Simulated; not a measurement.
All-electron atom: the plutonium ion Pu63+ in [Ar] 3d10 4s2 4p1 (the NIST ground configuration).

Calculated with a radial shooting solver on a logarithmic mesh with Libxc functionals: Dirac Kohn-Sham, relativistic LDA (MacDonald-Vosko exchange, VWN5 correlation), spin-unpolarised, spherical densities, finite nucleus; open shells fill j = l - 1/2 first; Fermi nuclear charge, rms radius 5.8948 fm.

Energy parts (hartree):
| part | energy |
|---|---|
| total | -26146.9636 |
| kinetic | 32892.2388 |
| electron-nucleus | -62917.8431 |
| Hartree | 4135.1569 |
| exchange-correlation | -256.5162 |

Orbitals (lengths in bohr, moments of r in powers of bohr; <r^-3> diverges for s and p1/2; r(90%) holds 90 % of the orbital's charge):
orbital  occ.  eigenvalue (hartree)  <r^-3>       <r^4>  r(90%)
1s1/2       2             -4588.591       -   1.783e-07  0.0247
2s1/2       2             -980.4215       -  0.00002366  0.0869
2p1/2       2             -953.1003       -  0.00001339  0.0751
2p3/2       4             -798.3167   38010  0.00002594  0.0888
3s1/2       2             -348.4961       -   0.0007777   0.207
3p1/2       2             -336.3007       -   0.0006485   0.199
3p3/2       4             -298.7874   10020    0.001020   0.222
3d3/2       4             -280.0249    1799   0.0006214   0.197
3d5/2       6             -272.3067    1372   0.0007063   0.204
4s1/2       2             -172.5333       -     0.01047   0.393
4p1/2       1             -167.1351       -    0.009948   0.389
4p3/2       0             -153.8877    3694     0.01380   0.422
4d3/2       0             -145.8717   668.0     0.01186   0.409
4d5/2       0             -143.0983   501.9     0.01289   0.417
5s1/2       0             -102.7063       -     0.07665   0.641

The highest occupied level is 4p1/2 at -4548.0 eV. The electron density at the nucleus is 7.124e+06 e/bohr^3. Summed over all electrons, <r^2> = 0.6727 bohr^2, which gives a Langevin (diamagnetic) susceptibility term of -0.533 x 10^-6 cm^3/mol. For comparison, the ionisation energy in NIST's Atomic Spectra Database is 4585 eV (theoretical). In exact Kohn-Sham theory the highest level is minus the ionisation energy; the functional's error, spin-orbit coupling or QED terms that a run lacks, the filling of open shells and the uncertainty of a tabulated value can all part the two. The density falls to 0.001 e/bohr^3 at r = 0.70 bohr.

Beside tabulated values, note that spin-unpolarised runs miss the spin-polarisation part of the exchange energy of open shells.

The run behind this needed 0.08 s of wall time on one thread (processor not recorded).
